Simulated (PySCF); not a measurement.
17O chemical shifts

[PySCF 2.14: PBE0/pcSseg-1 with gauge-including orbitals; coordinates at the GFN2-xTB level; single conformer; relativity neglected; isolated molecule; equivalent nuclei averaged]

Shieldings were converted by a linear fit to measured shifts: 17O (scatter 10.7 ppm rms, 12.2 ppm with the 3 outliers that the fit left out vs liquid water, solution or neat liquid). A few per cent of atoms miss by over 2 rms, more outside the fitted compound classes.

**Question.** Give the 17O shifts of `COC1=C[C@@H](F)C=CO1`, `C=CCNC(=O)COC`, `CC[C@H]1C[Si@H](O)C1`, `C#C[Si@H](O)O/C=C\Cl`, `CCCO[C@@H]1C[SiH2]1`, `O=[N+]([O-])C1CCCCC1`.

**Answer.** 
```tsv
compound	environment	δ (ppm)
[CH3:1][O:2][C:3]1=[CH:4][C@@H:5]([F:6])[CH:7]=[CH:8][O:9]1	O9: ether oxygen	137.8
[CH3:1][O:2][C:3]1=[CH:4][C@@H:5]([F:6])[CH:7]=[CH:8][O:9]1	O2: ether oxygen	53.3
[CH2:1]=[CH:2][CH2:3][NH:4][C:5](=[O:6])[CH2:7][O:8][CH3:9]	O6: amide-type carbonyl oxygen	325.8
[CH2:1]=[CH:2][CH2:3][NH:4][C:5](=[O:6])[CH2:7][O:8][CH3:9]	O8: ether oxygen	-21.1
CC[C@H]1C[Si@H](O)C1	oxygen bonded to Si, H	-1.9
[CH:1]#[C:2][Si@H:3]([OH:4])[O:5]/[CH:6]=[CH:7]\[Cl:8]	O5: oxygen bonded to C, Si	79.0
[CH:1]#[C:2][Si@H:3]([OH:4])[O:5]/[CH:6]=[CH:7]\[Cl:8]	O4: oxygen bonded to Si, H	9.8
CCCO[C@@H]1C[SiH2]1	ether oxygen	10.3
[O:1]=[N+:2]([O-:3])[CH:4]1[CH2:5][CH2:6][CH2:7][CH2:8][CH2:9]1	O3: oxygen bonded to N	584.9
[O:1]=[N+:2]([O-:3])[CH:4]1[CH2:5][CH2:6][CH2:7][CH2:8][CH2:9]1	O1: oxygen bonded to N	535.7
```

**Question.** Order these by 17O shift, lowest first.
A. C=C[SiH2]CC1=CC(=O)[SiH2]C1
B. CC[P@H](=O)C(C)(C)CC
C. [SiH3]Sc1ccon1
D. C[SiH2]CCC(C)=O
E. C=C[Si@H](C#CC)C(=C)O[SiH3]

**Answer.** B (11.6 ppm, P=O oxygen), E (57.3 ppm, oxygen bonded to C, Si), C (326.5 ppm, aromatic ring oxygen), D (578.0 ppm, ketone oxygen), A (686.1 ppm, carbonyl oxygen).

In solution the two oxygens of a carboxylic acid give one averaged line by proton exchange, and hydrogen bonding shields acid and N–H amide carbonyl oxygens by tens of ppm; neither is in these numbers.

Time and hardware: 11 timed runs behind this (PBE0/pcSseg-1 NMR shielding; inputs of 12 to 26 atoms) took 29 s to 4 min of wall time each (median 46 s), on one thread of various AMD EPYC, Arm Neoverse and Intel Xeon processors (where recorded). Some hosts were shared, so the times are rough.
